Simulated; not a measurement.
Reactions of `O[SiH2][SiH](F)F`.

Computed with an electronic-structure code on PBE0-D4/def2-TZVP structures; ΔE is electronic, products minus reactants. CCSD(T)/CBS is the MP2 limit (def2-TZVPP, def2-QZVPP) plus CCSD(T) − MP2 in def2-TZVPP, frozen cores. This one scheme is used for every species. No spin–orbit coupling; open shells (•) take unrestricted orbitals. For Ge outer-core shells are correlated without core-valence functions, which leaves a few kJ/mol of doubt a bond. Scalar relativity is left out up to krypton. One conformer a species, not always the lowest.

```json
{"reaction": "`O[SiH2][SiH](F)F` + `C[NH][GeH3]` → `C[N]([GeH3])[SiH2]O` + `F[SiH2]F`", "CCSD/CBS(def2) (eV)": "-1.06"}
{"reaction": "`O[SiH2][SiH](F)F` + H₂S → `O[SiH2][SiH](F)S` + H–F", "CCSD/CBS(def2) (eV)": "0.82"}
{"reaction": "`O[SiH2][SiH](F)F` + `CN[SiH2]O` → `CN([SiH2]O)[SiH](F)F` + `O[SiH3]`", "CCSD/CBS(def2) (eV)": "-1.14"}
{"reaction": "`O[SiH2][SiH](F)F` + CH₄ → `C[SiH2][SiH](F)F` + H₂O", "CCSD/CBS(def2) (eV)": "0.85"}
{"reaction": "`O[SiH2][SiH](F)F` + H₂O → `O[SiH2][SiH](O)F` + H–F", "CCSD/CBS(def2) (eV)": "0.38"}
{"reaction": "`O[SiH2][SiH](F)F` → `O[SiH](F)F` + `[SiH2]`", "CCSD/CBS(def2) (eV)": "1.75"}
{"reaction": "`O[SiH2][SiH](F)F` + `S[SiH2]Cl` → `F[SiH](F)S[SiH2]Cl` + `O[SiH3]`", "CCSD/CBS(def2) (eV)": "-0.91"}
{"reaction": "`O[SiH2][SiH](F)F` → `[OH]`• + `F[SiH](F)[SiH2]`•", "CCSD/CBS(def2) (eV)": "5.24"}
{"reaction": "`O[SiH2][SiH](F)F` → `F[Si]F` + `O[SiH3]`", "CCSD/CBS(def2) (eV)": "1.24"}
{"reaction": "`O[SiH2][SiH](F)F` + `BC` → `CB[SiH](F)F` + `O[SiH3]`", "CCSD/CBS(def2) (eV)": "0.02"}
```

(1) Give the CCSD(T)/CBS values in the same order. (An estimate is asked.)

Largest T1 diagnostic: 0.015, for `F[Si]F`.

Results:

(1) Computed: -1.07, 0.77, -1.14, 0.83, 0.36, 1.80, -0.93, 5.33, 1.25, 0.03 eV.

Wall-clock times of runs on species here (2 to 14 atoms): PBE0-D4/def2-TZVPP single point (23 runs), 0.15 to 6 s each on 2 to 4 threads, plus one NVIDIA H100 GPU for 2 of the runs; PBE0-D4/def2-TZVP vibrational analysis (18 runs), 0.8 s to 2.8 min each on 2 to 4 threads. They ran on various AMD EPYC, Arm Neoverse and Intel Xeon processors (where recorded). Some hosts and some GPUs were shared with other jobs. The program was a development build.
